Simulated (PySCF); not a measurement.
# Dipole moment and polarisability of `COc1cncn1C`

Species: C5H8N2O.
SMILES with atom numbers: `[CH3:1][O:2][c:3]1[cH:4][n:5][cH:6][n:7]1[CH3:8]` (hydrogens: H9, H10, H11 on C1; H12 on C4; H13 on C6; H14, H15, H16 on C8)

Geometry (GFN2-xTB, Å), atoms numbered from 1 in this order:
```
atom  x, y, z in Å
C1     2.4803    0.1124    0.2479
O2     1.1917    0.6581    0.0855
C3     0.1929   -0.2620    0.0229
C4     0.1420   -1.6283    0.0683
N5    -1.1541   -2.0329   -0.0503
C6    -1.8630   -0.9496   -0.1629
N7    -1.0945    0.1737   -0.1286
C8    -1.5124    1.5447   -0.2007
H9     2.7425   -0.5399   -0.5908
H10    3.1639    0.9584    0.2842
H11    2.5501   -0.4581    1.1789
H12    0.9328   -2.3420    0.1723
H13   -2.9276   -0.9192   -0.2765
H14   -1.5905    1.9784    0.7998
H15   -0.7788    2.1152   -0.7703
H16   -2.4830    1.6003   -0.6911
```

Level: PBE0/def2-SVPD (PySCF), static field, nuclei fixed, core orbitals frozen in the response. The polarisability tensor in these axes (au):

```
x   92.17 -0.15  3.96
y   -0.15 82.22 -0.63
z    3.96 -0.63 53.28
```

**Question.** What are the eigenvalues, a third of the trace, and Δα (Δα² = ½Σ(αi − αj)² over the three pairs)?

**Answer.** Principal values 52.87, 82.23 and 92.57 au; mean 75.89 au = 11.25 Å³ = 12.51 × 10⁻⁴⁰ C²·m²/J; Δα = 35.68 au (47 % of the mean).

**Question.** What is the dipole moment, and where does it point?

**Answer.** (1.03, 3.34, -0.01) D, 3.49 D in size, pointing from the negative to the positive side. Measured along this direction, the outermost atoms are N5 at the negative end and H10 and H15 at the positive end.

**Question.** What would n − 1 = 2πNα be for an ideal gas of these molecules at 400 K and 1 atm, electronic part alone?

**Answer.** N = p/kT = 1.8347 × 10¹⁹ cm⁻³, so n − 1 = 2π × N × 11.25 × 10⁻²⁴ cm³ = 1296 × 10⁻⁶ at long wavelengths, for an ideal gas.

**Question.** What are the principal values of the traceless quadrupole moment, Θ = ½Σq(3rr − r²1), about the centre of nuclear charge?

**Answer.** -12.75, -3.64, 16.39 D·Å. The values depend on the origin, since the dipole doesn't vanish. The electronic extent ⟨r²⟩ about the same centre is 933 bohr², a root-mean-square distance of 2.09 Å for the 60 electrons.

**Question.** What depolarisation ratio follows for Rayleigh scattering of linearly polarised light, taking the static tensor?

**Answer.** ρ = 3Δα²/(45ᾱ² + 4Δα²) = 3818.5/(259172 + 5091.4) = 0.0144.

**Question.** What molar refraction does this α imply?

**Answer.** Lorentz–Lorenz: R = (4π/3)N_A α = 2.5225 cm³/(mol·Å³) × 11.25 Å³ = 28.4 cm³/mol, in the limit of long wavelengths.

Isolated species at its GFN2-xTB geometry (one conformer only).

Cost: the TDDFT PBE0/def2-SVPD run behind this (16 atoms in its input) took 39 s (wall time) on one thread of Arm Neoverse V1, with a peak memory of 0.88 GiB. The host was shared with other jobs, which can slow a run.
